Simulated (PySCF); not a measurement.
## Substituent effects on chemical shifts

Parent skeleton `[CH3:1][C:2]#[C:3][SiH:4]([F:5])[CH2:6][CH3:7]`; one hydrogen on atom 6 is replaced by X. Hydrogens on one atom are averaged.

PySCF calculation with coordinates at the GFN2-xTB level and GIAO PBE0/pcSseg-1 shieldings; one averaged value for each set of equivalent atoms, relativity neglected, a single conformation, no solvent.

Scale: ¹³C, ²⁹Si, ¹H vs TMS; CFCl3 for ¹⁹F (reference shieldings calculated alike).

Question: Give δ (ppm) for X = CH2OH, C(S)CH3, NMe2, CH2SiH3, OC2H5, CN, C2H5, N=CH2, cPr.

Answer: 
```
      X                          SMILES   C1     C2    C3    Si4      F5    C6    C7  H(C1)  H(Si4)
  CH2OH        CC#C[Si@@H](F)[C@H](C)CO  5.8  114.0  83.6   -9.4  -203.3  32.7  14.1   2.13    5.09
C(S)CH3   CC#C[Si@@H](F)[C@@H](C)C(C)=S  5.6  115.6  83.7   -9.9  -187.4  57.5  18.8   2.15    4.64
   NMe2    CC#C[Si@@H](F)[C@@H](C)N(C)C  5.8  115.4  85.4  -10.8  -201.4  56.0   5.2   2.13    5.07
CH2SiH3  CC#C[Si@@H](F)[C@@H](C)C[SiH3]  5.7  114.6  82.3  -11.3  -201.9  23.9  21.8   2.12    5.30
  OC2H5       CC#C[Si@@H](F)[C@H](C)OCC  5.7  112.9  85.5  -25.9  -193.7  72.5  18.3   2.09    4.74
     CN      CC#C[Si@@H](F)[C@@H](C)C#N  5.7  117.0  80.4  -20.3  -195.4  12.5  14.0   2.20    5.15
   C2H5        CC#C[Si@@H](F)[C@H](C)CC  5.8  114.0  83.4  -12.7  -201.7  27.7  11.6   2.10    5.05
  N=CH2       C=N[C@@H](C)[Si@H](F)C#CC  5.7  114.3  82.7  -19.2  -201.8  66.4  19.8   2.08    4.82
    cPr    CC#C[Si@@H](F)[C@@H](C)C1CC1  5.8  114.2  83.4  -13.8  -199.3  32.7  16.1   2.13    5.13
```

Question: Which position responds most, and to which substituents?

Answer: C6: from 12.5 ppm with CN to 72.5 ppm with OC2H5.

Unscaled 19F shifts against computed CFCl3 carry errors that often reach 10 to 50 ppm.

Time and hardware: 9 timed runs behind this (PBE0/pcSseg-1 NMR shielding; inputs of 17 to 24 atoms) needed 69 s to 2.4 min of wall time each (median 94 s), on one thread of Arm Neoverse N1. The hosts were shared with other jobs, which can slow a run.
